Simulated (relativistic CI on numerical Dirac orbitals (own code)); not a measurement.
# Slater and spin-orbit integrals, Md59+

Method of calculation: Dirac-Coulomb-Breit CI, separate exchange-only KLI orbitals for each configuration, model QED, unscaled Slater integrals (own radial code, finite nucleus).

Slater integrals F^k, G^k are unscaled and averaged over j, outside the closed core [Ar] 3d10; ζ comes from projecting the Hamiltonian with its Breit term on Σ l·s of the shell.

- 4s2 4p6 4d6: F^2(4d,4d) = 364700, F^4(4d,4d) = 248410, ζ(4d) = 297010 cm⁻¹; <r>(4d) = 0.2724, <r^2>(4d) = 0.08505 (bohr units).
- 4s2 4p6 4d5 4f: F^2(4d,4d) = 364520, F^4(4d,4d) = 248290, ζ(4d) = 296740, F^2(4d,4f) = 369340, F^4(4d,4f) = 239010, G^1(4d,4f) = 354870, G^3(4d,4f) = 251730, G^5(4d,4f) = 187130, ζ(4f) = 64642 cm⁻¹; <r>(4d) = 0.2726, <r^2>(4d) = 0.08516, <r>(4f) = 0.2493, <r^2>(4f) = 0.0701 (bohr units).
- 4s2 4p5 4d7: ζ(4p) = 2.6042e+06, F^2(4d,4d) = 364640, F^4(4d,4d) = 248370, F^2(4p,4d) = 364210, G^1(4p,4d) = 446740, G^3(4p,4d) = 286430, ζ(4d) = 296360 cm⁻¹; <r>(4p) = 0.2709, <r^2>(4p) = 0.08361, <r>(4d) = 0.2724, <r^2>(4d) = 0.08507 (bohr units).

Q: Give the Racah parameters of the d shell in 4s2 4p6 4d6.

A: B = F²/49 − 5F⁴/441 = 4626 cm⁻¹ and C = 35F⁴/441 = 19715 cm⁻¹.

Averages of the first 10 configurations, taken without configuration mixing, which lowers the lowest level and can move excited configurations by several eV; other configurations of the list can lie among them:

| Configuration | Parity | States | Average energy above the lowest level (eV) |
| --- | --- | --- | --- |
| 4s2 4p6 4d6 | even | 210 | 153.8 |
| 4s2 4p6 4d5 4f | odd | 3528 | 533.1 |
| 4s2 4p5 4d7 | odd | 720 | 662.2 |
| 4s2 4p4 4d8 | even | 675 | 1175.5 |
| 4s 4p6 4d7 | even | 240 | 1185.5 |
| 4s 4p6 4d6 4f | odd | 5880 | 1561.4 |
| 4p6 4d8 | even | 45 | 2224.5 |
| 4s2 4p6 4d5 5s | even | 504 | 1253.3 |
| 4s 4p5 4d8 | odd | 540 | 1691.7 |
| 4s2 4p6 4d5 5d | even | 2520 | 1713.5 |

The calculation behind this took 1.8 s (wall time) on one thread (processor not recorded).
